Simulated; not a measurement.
Compare A (`C[SiH]1[O][Al]1[OH]`) with its isomer B (`[OH][Al]1[CH2][SiH]1O`).

Isolated molecules relaxed with PBE0-D4/def2-TZVP; ΔE leaves out vibrations. CCSD(T)/CBS adds triple-zeta CCSD(T) − MP2 to the extrapolated MP2 energy (def2 sets, frozen cores). Functionals use def2-TZVPP. B3LYP here is the variant with VWN-RPA as its local correlation; programs differ in this. One conformer a species, not always the lowest.

Q: Which isomer does CCSD(T)/CBS put lower? Give the gap. (Best estimate.)

A: the program gave: A, by 134.0 kJ/mol.

Q: Give E(B) − E(A) in kJ/mol with HF/def2-TZVPP, PBE-D4, B2PLYP, ωB97M-V, CCSD(T)/def2-TZVPP, r2SCAN-D4, B3LYP. (An estimate is asked.)

A: The calculation gave: HF/def2-TZVPP 141.4, PBE-D4 127.1, B2PLYP 139.4, ωB97M-V 134.4, CCSD(T)/def2-TZVPP 135.2, r2SCAN-D4 136.4, B3LYP 137.8. None reverses the order clearly.

Largest T1 diagnostic: 0.014.

In def2-TZVPP, CCSD(T) changes the Hartree–Fock value by −6.1 kJ/mol (the triples alone add −0.7 kJ/mol) and MP2 changes it by −3.3 kJ/mol.

Wall times of runs on species here (10 atoms): PBE-D4/def2-TZVPP single point (2 runs), 1.2 to 2.5 s each; CCSD(T)/def2-TZVPP single point (2 runs), 30 s to 1.9 min each. They ran on 4 threads of Arm Neoverse V1 or Intel Xeon 6975P-C. The hosts were shared, and the program was a development build.
